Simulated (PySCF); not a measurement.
Substituent chemical shifts

Parent skeleton `[CH2:1]1[CH2:2][GeH2:3][CH2:4]1`; one hydrogen on atom 1 is replaced by X. Hydrogens on one atom are averaged.

PySCF 2.14.0 with density-fitted response routines calculation with PBE0/pcSseg-1 with gauge-including orbitals and PBE0-D3(BJ)/def2-SVP geometry; no relativistic terms, equivalent nuclei averaged, one conformer, in vacuum.

Shifts are taken against calculated references (same method and geometry level): TMS for $^{13}$C (σref 184.41) and $^{1}$H (σref 31.27); $^{73}$Ge (σref 1330.28) vs GeMe4.

Parent (X = H): C1 27.0, C2/C4 17.7, Ge3 -104.6, H(C1) 2.26, H(C2)/H(C4) 1.56, H(Ge3) 4.85 ppm. Effects are Δδ = δ(X) − δ(H), positive for deshielding.

(1) Give Δδ (ppm) for X = SCF3, CH2NH2, OGeH3, cBu.

(2) Which position responds most, and to which substituents?

Answers

(1) 
```
     X                        SMILES     C1  C2/C4     Ge3  H(C1)  H(C2)/H(C4)  H(Ge3)
  SCF3  FC(F)(F)SC1[CH2][GeH2][CH2]1  +16.6   +8.2   -33.6  +1.77        +0.28   -0.10
CH2NH2         NCC1[CH2][GeH2][CH2]1  +13.7   +2.2   -33.2  +0.32        -0.28   -0.18
 OGeH3  [GeH3][O]C1[CH2][GeH2][CH2]1  +47.2   +9.9  -104.0  +1.83        +0.21   -0.66
   cBu   C1CC(C2[CH2][GeH2][CH2]2)C1  +19.6   +2.5   -43.2  +0.03        -0.30   -0.27
```

(2) Ge3: from -104.0 ppm with OGeH3 to -33.2 ppm with CH2NH2.

Time and hardware: 5 timed runs behind this (PBE0/pcSseg-1 NMR shielding; inputs of 12 to 22 atoms) needed 14 s to 2.1 min of wall time each (median 83 s), on one thread of Arm Neoverse V2 or Intel Xeon at 2.5 GHz. The hosts were shared, so the times are rough.
